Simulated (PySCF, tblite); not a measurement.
Isomers of C3H7O3Si (doublet state), one GFN2-xTB conformer each. Single-point energies are computed at B3LYP/pcH-1 (PySCF, gas phase, no added dispersion term), electronic only. GFN2-xTB treats the open shell by occupation alone, and not every SCF solution was tested for stability.

```
                   SMILES  GFN2-xTB relative energy (kcal/mol)
[CH2][C@H]([SiH2]O)C(=O)O                                 13.9
      C[C]([SiH2]O)C(=O)O                                  0.0
     C[C@H]([SiH]O)C(=O)O                                  3.3
```

Conformers: `[CH2:1][C@H:2]([SiH2:3][OH:4])[C:5](=[O:6])[OH:7]` (doublet state) with H–C1–C2–Si3 -93° and 88°, C1–C2–Si3–O4 -68°, C2–Si3–O4–H -19°, C1–C2–C5–O6 35°, C2–C5–O7–H -176°; `[CH3:1][C:2]([SiH2:3][OH:4])[C:5](=[O:6])[OH:7]` (doublet state) with C1–C2–Si3–O4 180°, C2–Si3–O4–H -1°, C1–C2–C5–O6 -179°, C2–C5–O7–H 180°; `[CH3:1][C@H:2]([SiH:3][OH:4])[C:5](=[O:6])[OH:7]` (doublet state) with C1–C2–Si3–O4 -61°, C2–Si3–O4–H -30°, C1–C2–C5–O6 47°, C2–C5–O7–H -175°.

Task: What does B3LYP/pcH-1 give for the same structures?

Result: 
| SMILES | B3LYP/pcH-1 E (Eh) | B3LYP/pcH-1 (kcal/mol) | GFN2-xTB (kcal/mol) | point group |
| --- | --- | --- | --- | --- |
| C[C]([SiH2]O)C(=O)O | -633.75683 | 0.0 | 0.0 | Cs |
| C[C@H]([SiH]O)C(=O)O | -633.74990 | 4.3 | 3.3 | C1 |
| [CH2][C@H]([SiH2]O)C(=O)O | -633.73403 | 14.3 | 13.9 | C1 |

Both levels put the same isomer lowest; measured from each level's own lowest isomer, the values differ by up to 1.0 kcal/mol (C[C@H]([SiH]O)C(=O)O: 3.3 against 4.3). Neighbours under 5.0 kcal/mol apart (C[C]([SiH2]O)C(=O)O and C[C@H]([SiH]O)C(=O)O) can change places with a better method, another conformer or zero-point energy.

Task: What happens when harmonic zero-point energies from GFN2-xTB frequencies are added?

Result: 
| SMILES | ZPE (kcal/mol) | electronic (kcal/mol) | with ZPE (kcal/mol) |
| --- | --- | --- | --- |
| C[C]([SiH2]O)C(=O)O | 59.7 | 0.0 | 0.0 |
| C[C@H]([SiH]O)C(=O)O | 62.5 | 4.3 | 7.2 |
| [CH2][C@H]([SiH2]O)C(=O)O | 59.0 | 14.3 | 13.6 |

The zero-point energies span 3.5 kcal/mol. The order is unchanged.

Task: As an exercise, what shares would exp(−E/RT) give at 1000 K from these electronic energies alone (no entropy, no degeneracies)?

Result: RT = 1.987 kcal/mol: C[C]([SiH2]O)C(=O)O 89.9 %, C[C@H]([SiH]O)C(=O)O 10.1 %, [CH2][C@H]([SiH2]O)C(=O)O 0.1 %.

Wall times with 14 atoms in the input: PySCF (3 runs), 62 to 71 s each. They ran on one thread of Arm Neoverse V1 or Arm Neoverse V2. Each time covers all that its run computed. The hosts were shared with other jobs, which can slow a run.
